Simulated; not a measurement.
A set of 12 reactions (ligand exchange), with CCSD(T)/CBS values in kJ/mol:

```json
{"reaction": "`BOCO[SiH3]` + `FCS` → `FCS[SiH3]` + `BOCO`", "ΔE": "30.0"}
{"reaction": "`[SiH3]C([SiH3])=[Se]` + `OC(F)[SiH3]` → `FC([SiH3])O[SiH3]` + `[SiH3]C=[Se]`", "ΔE": "-75.2"}
{"reaction": "`B[SiH](F)Cl` + `[NH2][GeH2][Cl]` → `F[SiH](Cl)[NH][GeH2][Cl]` + BH₃", "ΔE": "-100.3"}
{"reaction": "`[SiH3]C([SiH3])=[Se]` + `[SH][GeH3]` → `[SiH3][S][GeH3]` + `[SiH3]C=[Se]`", "ΔE": "-57.2"}
{"reaction": "`O[SiH2][O][GeH2][OH]` + CH₃SH → `CS[SiH2]O` + `[OH][GeH2][OH]`", "ΔE": "60.6"}
{"reaction": "`BCC=N` + `O[SiH2][GeH3]` → `BO[SiH2][GeH3]` + `CC=N`", "ΔE": "-137.5"}
{"reaction": "`OB[Si](F)(F)Cl` + `N[SiH3]` → `OBN[SiH3]` + `F[SiH](F)Cl`", "ΔE": "-143.6"}
{"reaction": "`CC[O][AlH2]` + `NBO` → `OB[NH][AlH2]` + `CCO`", "ΔE": "52.2"}
{"reaction": "`C=C[SiH2]N` + `[AsH3]` → `C=C[SiH2][AsH2]` + NH₃", "ΔE": "13.3"}
{"reaction": "`O=CC[SiH3]` + `[OH][Al]([SH])[Cl]` → `[SiH3][O][Al]([SH])[Cl]` + `CC=O`", "ΔE": "-113.0"}
{"reaction": "`C=C[Si](O)(O)O[SiH3]` + `N=CO` → `O/C=N/[SiH3]` + `C=C[Si](O)(O)O`", "ΔE": "56.4"}
{"reaction": "`BC([SiH3])[SiH2]Cl` + `O[Si](Cl)(Cl)Cl` → `[SiH3]O[Si](Cl)(Cl)Cl` + `BC[SiH2]Cl`", "ΔE": "-87.9"}
```

Calculated with an electronic-structure code (gas phase, PBE0-D4/def2-TZVP geometries, no zero-point term in ΔE). CBS: MP2 limit from def2 TZ/QZ plus the TZ coupled-cluster correction, frozen cores. This one scheme is used for every species. Functionals use def2-TZVPP. B3LYP here is the variant with VWN-RPA as its local correlation; programs differ in this. For As, Ge, Se outer-core shells are correlated without core-valence functions, which leaves a few kJ/mol of doubt a bond. Scalar relativity is left out up to krypton. Each species was taken in one conformer, which may not be the lowest.

(1) Give the mean, mean absolute and largest difference (level minus CCSD(T)/CBS, kJ/mol) for: r2SCAN-D4, PBE0-D4, B3LYP-D4, ωB97X-V, ωB97M-V, B2PLYP, r2SCAN, PBE0, HF/def2-TZVPP, MP2/def2-TZVPP, SCS-MP2/def2-TZVPP, CCSD(T)/def2-TZVPP, MP2/def2-QZVPP, HF/CBS(def2). (Estimate.)

The largest T1 diagnostic in the set is 0.014, for `CC=O` (customary mark 0.02).

CCSD(T)/CBS is a level of theory with its own doubt, and the functionals carry their triple-zeta basis error, so these figures describe this set and don't rank the functionals.

## Answers

(1) The program gave:
```csv
level,mean,mean absolute,largest
r2SCAN-D4,0.4,2.9,8.7
PBE0-D4,1.4,7.1,13.1
B3LYP-D4,0.5,3.4,-6.8
ωB97X-V,1.1,2.2,5.4
ωB97M-V,0.5,1.7,6.1
B2PLYP,-0.2,4.2,-8.6
r2SCAN,0.4,3.1,11.0
PBE0,1.6,7.3,20.0
HF/def2-TZVPP,-3.0,15.1,-33.6
MP2/def2-TZVPP,-1.4,2.4,-9.4
SCS-MP2/def2-TZVPP,-1.0,4.8,-7.2
CCSD(T)/def2-TZVPP,0.4,1.4,4.2
MP2/def2-QZVPP,-1.6,2.2,-9.6
HF/CBS(def2),-3.1,16.6,-36.1
```

Wall times of runs on species here (4 to 15 atoms): PBE0-D4/def2-TZVPP single point (46 runs), 0.35 to 7 s each on 2 to 4 threads, plus one NVIDIA H100 GPU for 3 of the runs; wB97X-V/def2-TZVPP single point (46 runs), 0.8 to 18 s each on 2 to 4 threads, plus one NVIDIA H100 GPU for 3 of the runs; MP2/def2-QZVPP single point (38 runs), 3.2 to 51 s each on 2 to 4 threads, plus one NVIDIA H100 GPU for 5 of the runs; PBE0-D4/def2-TZVP vibrational analysis (38 runs), 3.5 s to 5.3 min each on 2 to 4 threads, plus one NVIDIA H100 GPU for one of the runs. They ran on various AMD EPYC, Arm Neoverse and Intel Xeon processors (where recorded). Some hosts and some GPUs were shared, so the times are rough. The program was a development build.
